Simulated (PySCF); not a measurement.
Gas-phase XPS of `FC[BH2-][AsH3+]`, computed

CH₇AsBF.
SMILES with atom numbers: `[F:1][CH2:2][BH2-:3][AsH3+:4]`

Level of theory: PySCF 2.14.0, delta-SCF UKS SCAN, pcX-2 on the ionised atom, pcseg-1 elsewhere, spin-free X2C. Each binding energy is the total energy of the core-ionised species, with the hole localised on one atom, minus that of the ground state; both are solved self-consistently, so orbital relaxation is included.

What binding energy does each computed site have?

```json
{"atom(s)": "F1", "environment": "alkyl fluorine", "level": "F 1s", "binding energy (eV)": "691.63", "count": "1"}
{"atom(s)": "C2", "environment": "sp3 C–F carbon", "level": "C 1s", "binding energy (eV)": "291.78", "count": "1"}
{"atom(s)": "B3", "environment": "four-coordinate boron", "level": "B 1s", "binding energy (eV)": "194.20", "count": "1"}
```

Give the binding energy of B 1s of B3 in hartree and in kJ/mol.

194.20 eV = 7.1367 Eh = 18737 kJ/mol.

Which photon energy gives electrons from B 1s of B3 a kinetic energy of 20 eV, and what is their de Broglie wavelength?

hν = 194.20 + 20 = 214.20 eV, recoil neglected; λ = 12.264 Å/√(E/eV) = 2.74 Å.

No level of arsenic is listed. Geometry: PBE0-D3(BJ)/def2-SVP, one conformer, isolated molecule.

The values belong to the conformer `[F:1][CH2:2][BH2-:3][AsH3+:4]`: F1–C2–B3–As4 44°.

The PySCF run behind this (11 atoms in its input) took 19 s on one thread (processor not recorded).
